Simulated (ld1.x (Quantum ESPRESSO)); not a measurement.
**PBE ultrasoft dataset for polonium, scalar-relativistic all-electron reference.**

| Item | Value |
| --- | --- |
| Element | polonium |
| Generator | ld1.x (Quantum ESPRESSO) 7.5 |
| Type | ultrasoft |
| Functional | PBE |
| Relativity | scalar-relativistic |
| Frozen core | [Xe] 4f14 5d10 |
| Valence charge | 6 |
| Reference configuration | 6s2 6p4 |
| Partial waves | 6s (bound): rcut 1.65, rcutus 2.15 bohr; 6s channel at -0.45 Ry: rcut 1.65, rcutus 2.15 bohr; 6p (bound): rcut 1.80, rcutus 2.40 bohr; 6p channel at 2 Ry: rcut 1.80, rcutus 2.40 bohr |
| Local potential | all-electron potential smoothed inside 1.60 bohr (lloc = -2) |
| Core correction | a·sin(br)/r model core inside 1.20 bohr |
| Augmentation charge | built from norm-conserving waves at rcut, not smoothed further |

Problem. Does the generator finish with these settings?

Solution. Yes, a potential is produced and its reference levels are reproduced.

Problem. Estimate the cutoffs (Ry, on a coarse ladder) from which the occupation-weighted sum of valence levels, in a spherical-Bessel basis at the reference potential, stays within 10 and 1 mRy of its value at 400 Ry.

Solution. 6 Ry and 12 Ry.

Problem. What does a ghost test show?

Solution. Ghost state, extra bound levels that the all-electron valence spectrum of the same l lacks: d at -7.0 eV. A true bound ghost makes a file unfit for plane-wave use.

Problem. Is the overlap operator S = 1 + Σ q|β⟩⟨β| positive definite (Bessel basis up to 400 Ry)?

Solution. Yes: its lowest eigenvalue is 0.30 (s channel).

Problem. Tests: 6s2 6p3; 6s2 6p2; 6s2 6p1; 6s1 6p4; 6s1 6p5; 6s2 6p3.5; 6s2 6p0. Which has the largest error in its energy relative to the reference configuration, and how large is it?

Solution. 6s2 6p0, with -484 meV (all-electron minus pseudo) on +86.31 eV.

The calculation behind this needed 1.7 s of wall time on one thread (processor not recorded).
